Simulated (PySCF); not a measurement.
**Electric field gradients and quadrupole coupling constants**

Compound: Cu(THT)(CN), C₅H₈CuNS (singlet state).
Structure used (PBE0-D3(BJ)/def2-SVP), in Å, numbered top down from 1:
```xyz
16
C5H8CuNS angstrom
Cu     1.035   -1.099   -1.794
S      1.054   -1.106    0.437
C     -0.769   -1.154    0.760
C     -1.163    0.254    1.197
C     -0.232    1.236    0.495
C      1.173    0.707    0.718
H     -0.959   -1.915    1.528
H     -1.269   -1.460   -0.169
H     -2.222    0.446    0.968
H     -1.041    0.351    2.288
H     -0.449    1.264   -0.587
H     -0.337    2.260    0.883
H      1.925    1.119    0.031
H      1.514    0.863    1.752
C      0.909   -0.953   -3.643
N      0.796   -0.846   -4.797
```

Field gradients from the PBE0/pcSseg-1 (pcSseg-2 on Cu) density (PySCF, non-relativistic), principal values in atomic units, ordered |Vxx| ≤ |Vyy| ≤ |Vzz|:

```
atom     Vxx     Vyy      Vzz
 Cu1  0.5179  0.6584  -1.1763
  S2  0.3255  2.0060  -2.3314
 N16  0.5296  0.5355  -1.0651
```

**Question.** Find the asymmetry η = (Vxx − Vyy)/Vzz and the couplings χ = eQV/h (234.96 MHz × Q in barn × V in au), with Q(63Cu) = −0.22 b, Q(33S) = −0.0678 b, Q(14N) = 0.02044 b.

**Answer.** 
```
atom                  environment  nucleus     η  χzz (MHz)  χxx (MHz)  χyy (MHz)
 Cu1     copper bonded to C and S     63Cu  0.12      60.80     -26.77     -34.04
  S2  sulfur bonded to 2 C and Cu      33S  0.72      37.14      -5.18     -31.96
 N16         nitrogen bonded to C      14N  0.01      -5.12       2.54       2.57
```

The gradient is axial or nearly so (η below 0.05) at N16. The tensor is traceless: Vxx + Vyy + Vzz = 0.

**Question.** What is Vzz at N16 in SI units (1 au = 9.71736 × 10²¹ V/m²)?

**Answer.** -1.0651 au = -10.350 × 10²¹ V/m².

**Question.** And the gradient at the other heavy atoms, for which no coupling is worked out here?

**Answer.** 
```csv
atom,environment,Vzz (au),η
C3,"carbon bonded to C, S and 2 H",0.352,0.20
C4,carbon bonded to 2 C and 2 H,0.105,0.63
C5,carbon bonded to 2 C and 2 H,0.100,0.75
C6,"carbon bonded to C, S and 2 H",0.339,0.14
C15,carbon bonded to Cu and N,-0.548,0.00
```

Were the hydrogens deuterons (Q(2H) = 0.00286 b), χzz would run from 186 kHz (H11) to 194 kHz (H7, H12, H9 and H13).

Isolated species at its PBE0-D3(BJ)/def2-SVP geometry, gas phase. The small basis limits the accuracy of the gradients. Field gradients at transition-metal nuclei can change strongly with the functional.

The run behind these numbers computed NMR shieldings as well. The run took 69 s wall (grids of density and orbitals included) on Arm Neoverse V1, one thread, shared host with 32 logical CPUs at a one-minute load of 8.9, and the process peaked at 1.3 GiB of memory.
